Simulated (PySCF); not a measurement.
A species of formula C6H11NSi2 has this rotational fingerprint, computed with PBE0/pcSseg-1 in PySCF (dipole) on a GFN2-xTB geometry, gas phase:

* Rotational constants: A = 3023, B = 476.6, C = 421.4 MHz
* Dipole components: |μa| = 1.62 D, |μb| = 0.83 D, |μc| = 0.03 D
* Inertial defect: -28.40 u·Å²
* κ: -0.96

Task: Which structure is it? (One computed conformer of each.)
A. `[SiH3:1][NH:2][SiH2:3][c:4]1[cH:5][cH:6][cH:7][cH:8][cH:9]1` with Si1–N2–Si3–C4 -170°, N2–Si3–C4–C5 -143°
B. `[cH:1]1[cH:2][cH:3][n:4]([CH:5]2[SiH2:6][CH2:7][SiH2:8]2)[cH:9]1` with C3–N4–C5–Si6 -54°
C. `[N:1]#[C:2][CH2:3][C:4]1=[C:5]([CH2:6][SiH3:7])[CH2:8][SiH2:9]1` with C2–C3–C4–C5 60°, C4–C5–C6–Si7 90°
D. `[SiH3:1]/[CH:2]=[CH:3]/[SiH2:4][n:5]1[cH:6][cH:7][cH:8][cH:9]1` with C2–C3–Si4–N5 -124°, C3–Si4–N5–C6 -158°
E. `[SiH3]N([SiH3])c1ccccc1`
F. `[N:1]#[C:2][Si@H:3](/[CH:4]=[CH:5]\[SiH3:6])[CH:7]1[CH2:8][CH2:9]1` with C2–Si3–C4–C5 150°, C2–Si3–C7–C8 153°

Result: D. It is [SiH3]/C=C/[SiH2]n1cccc1, a near-prolate asymmetric top, point group C1. The candidates at the same level (rigid rotor, commonest isotopes):

```tsv
SMILES	A (MHz)	B (MHz)	C (MHz)	μa (D)	μb (D)	μc (D)	Δ (u·Å²)	point group	rotor
[SiH3]/C=C/[SiH2]n1cccc1	3023	476.6	421.4	1.62	0.83	0.03	-28.40	C1	near-prolate asymmetric top
N#C[Si@H](/C=C\[SiH3])C1CC1	1390	781.0	576.5	3.27	2.75	0.14	-133.95	C1	asymmetric top
[SiH3]N[SiH2]c1ccccc1	3530	512.9	462.1	0.88	0.62	0.67	-34.90	C1	near-prolate asymmetric top
[SiH3]N([SiH3])c1ccccc1	2048	840.1	634.3	0.22	0.00	0.00	-51.59	C2	asymmetric top
c1ccn(C2[SiH2]C[SiH2]2)c1	2477	761.7	703.1	2.47	0.00	0.51	-148.69	Cs	near-prolate asymmetric top
N#CCC1=C(C[SiH3])C[SiH2]1	1152	989.0	617.9	0.95	2.96	1.76	-131.85	C1	asymmetric top
```

`[SiH3]N([SiH3])c1ccccc1` has B 76 % too high; `N#C[Si@H](/C=C\[SiH3])C1CC1` has B 64 % too high; `[SiH3]N[SiH2]c1ccccc1` has A 17 % too high; `N#CCC1=C(C[SiH3])C[SiH2]1` has B 108 % too high; `c1ccn(C2[SiH2]C[SiH2]2)c1` has C 67 % too high. No structure here is proved a minimum.

Time and hardware: 6 timed runs behind this (PBE0/pcSseg-1 NMR shielding; inputs of 20 atoms) took 47 s to 3.8 min of wall time each (median 64 s), on one thread of various Arm Neoverse and Intel Xeon processors (where recorded). Some hosts were shared with other jobs, which can slow a run.
